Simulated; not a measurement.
Values are calculated unless marked as measured or tabulated.
Task: All-electron atom: Db2+ in [Rn] 5f14 6d2 7d1 (not the ground configuration). Code: a radial shooting solver on a logarithmic mesh with Libxc functionals. Model: Dirac Kohn-Sham, PBE, spin-unpolarised, spherical densities, finite nucleus; open shells fill j = l - 1/2 first; Fermi nuclear charge, rms radius 5.96 fm (estimated from 0.836 A^(1/3) + 0.57 fm). Some entries of the table are withheld. Estimate them.

| orbital | occ. | eigenvalue (eV) | <1/r> (bohr^-1) | <r> (bohr) |
|---|---|---|---|---|
| 1s1/2 | 2 | -161096.1 | 159.1 | 0.01106 |
| 2s1/2 | 2 | -31756.52 | 41.68 | 0.04547 |
| 2p1/2 | 2 | -30836.04 | 41.91 | 0.03592 |
| 2p3/2 | 4 | -23264.56 | 26.61 | 0.04810 |
| 3s1/2 | 2 | -8358.276 | 14.85 | 0.1195 |
| 3p1/2 | 2 | -7919.723 | (1) | 0.1111 |
| 3p3/2 | 4 | -6116.362 | (2) | 0.1328 |
| 3d3/2 | 4 | -5428.779 | 10.65 | 0.1136 |
| 3d5/2 | 6 | -5096.864 | 9.961 | 0.1197 |
| 4s1/2 | 2 | -2306.136 | 6.357 | 0.2570 |
| 4p1/2 | 2 | -2097.134 | 6.262 | 0.2531 |
| 4p3/2 | 4 | -1597.021 | 4.873 | 0.2937 |
| 4d3/2 | 4 | -1269.389 | 4.703 | 0.2861 |
| 4d5/2 | 6 | -1183.483 | 4.459 | 0.2974 |
| 4f5/2 | 6 | -752.0116 | 4.233 | 0.2781 |
| 4f7/2 | 8 | -727.4797 | 4.142 | 0.2834 |
| 5s1/2 | 2 | -567.9944 | 2.910 | 0.5163 |
| 5p1/2 | 2 | -478.5538 | 2.802 | 0.5285 |
| 5p3/2 | 4 | -343.4334 | 2.263 | 0.6119 |
| 5d3/2 | 4 | -212.8652 | 2.048 | 0.6598 |
| 5d5/2 | 6 | -193.1755 | 1.948 | 0.6871 |
| 6s1/2 | 2 | -104.0374 | 1.229 | 1.113 |
| 6p1/2 | 2 | -75.5798 | 1.109 | 1.217 |
| 6p3/2 | 4 | -52.7098 | 0.8795 | 1.471 |
| 5f5/2 | 6 | -45.8379 | 1.487 | 0.8861 |
| 5f7/2 | 8 | -42.4982 | 1.444 | 0.9119 |
| 6d3/2 | 2 | -22.5364 | 0.6229 | 2.038 |
| 6d5/2 | 0 | -20.9417 | 0.5862 | 2.155 |
| 7d3/2 | 1 | -8.2782 | 0.2333 | (3) |
| 7d5/2 | 0 | -8.0289 | 0.2280 | (4) |

Result: 
(1) 3p1/2 <1/r> (bohr^-1): 14.82
(2) 3p3/2 <1/r> (bohr^-1): 10.75
(3) 7d3/2 <r> (bohr): 5.396
(4) 7d5/2 <r> (bohr): 5.542

The run behind this took 0.3 s (wall time) on one thread (processor not recorded).
